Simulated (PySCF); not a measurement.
Al2F2H4O4, neutral, multiplicity 1. Atoms are numbered in the order given.

```xyz
12

Al    -0.0036    -1.4009     0.0000
Al     0.0036     1.4009     0.0000
F      0.0000     0.0000    -1.1710
O      1.5330    -2.1046     0.0000
H      1.7043    -3.0460     0.0000
O     -1.4387    -2.2879     0.0000
H     -2.3399    -1.9672     0.0000
F      0.0000     0.0000     1.1710
O      1.4387     2.2879     0.0000
H      2.3399     1.9672     0.0000
O     -1.5330     2.1046     0.0000
H     -1.7043     3.0460     0.0000
```

Geometry optimised at PBE0-D3(BJ)/def2-SVP. The isomer is the one that the SMILES or the coordinates give; other isomers of the formula were not compared. The values are those of a single conformer.

The numbers are results of TDA-LC-ωPBE/def2-SVPD run with PySCF, not measurements.

Vertical excitations.  State labels are in the subgroup C2h.

Computed excitation energies, oscillator strengths and character:
| state | symmetry | energy (eV) | λ (nm) | f | main pairs |
|---|---|---|---|---|---|
| S1 | Bg | 7.97 | 156 | 0.000 | HOMO→LUMO 53 %, HOMO−1→LUMO+1 22 % |
| S2 | Au | 7.98 | 155 | 0.000 | HOMO−1→LUMO 51 %, HOMO→LUMO+1 24 % |
| S3 | Bg | 8.32 | 149 | 0.000 | HOMO−2→LUMO 49 %, HOMO−3→LUMO+1 18 %, HOMO−1→LUMO+2 12 %, HOMO→LUMO+3 8 % |
| S4 | Au | 8.45 | 147 | 0.299 | HOMO−3→LUMO 43 %, HOMO−2→LUMO+1 22 %, HOMO→LUMO+2 13 %, HOMO−1→LUMO+3 9 % |
| S5 | Bu | 8.60 | 144 | 0.106 | HOMO−4→LUMO 53 %, HOMO−5→LUMO+1 14 %, HOMO−7→LUMO+2 8 % |
| S6 | Ag | 8.63 | 144 | 0.000 | HOMO−5→LUMO 46 %, HOMO−4→LUMO+1 20 % |
| T1 | Bg | 7.53 | 165 | 0 | HOMO→LUMO 47 %, HOMO−1→LUMO+1 21 % |
| T2 | Au | 7.54 | 164 | 0 | HOMO−1→LUMO 45 %, HOMO→LUMO+1 22 %, HOMO−2→LUMO+2 8 % |
Triplets are in the Tamm–Dancoff approximation.
